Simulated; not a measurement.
## Telling isomers of CH2FOSi− apart by their spectra

These gas-phase data were calculated for one isomer of CH2FOSi− at B3LYP-D3(BJ)/def2-SVPD (harmonic, unscaled wavenumbers; equilibrium rotational constants with average atomic masses):

| Property | Result |
| --- | --- |
| rotational constants | 18.03, 3.28, 2.776 GHz |
| all wavenumbers above 1500 cm⁻¹ | 3130, 2107 |

Candidates:

(1) `F[Si-]1CO1`, a singlet
(2) `[O-]/[SiH]=C\F`, a singlet
(3) `C=[Si]([O-])F`, a singlet

Q: Which candidate do the data belong to?

A: Candidate (2). The band at 2107 cm⁻¹ lies where the Si–H stretch is expected; (1), (3) have no mode between 2000 and 2380 cm⁻¹.

The same quantities for all candidates:

```tsv
	rotational constants (GHz)	wavenumbers above 1500 cm⁻¹	E above the lowest, B3LYP-D3(BJ)/def2-SVPD (kcal/mol)
(1)	12.92, 4.854, 4.571	3031, 2968	20.0
(2)	18.03, 3.28, 2.776	3130, 2107	56.0
(3)	7.859, 6.797, 3.645	3220, 3122	0.0
```

Harmonic stretches to hydrogen usually lie a few per cent above observed fundamentals. Each candidate is one conformer. Programs: an electronic-structure code.

Time and hardware: 6 timed runs behind this (inputs of 6 atoms) took 13 to 43 s of wall time each (median 28 s), on 2 threads of Arm Neoverse V1. The hosts were shared, so the times are rough. The program was a development build.
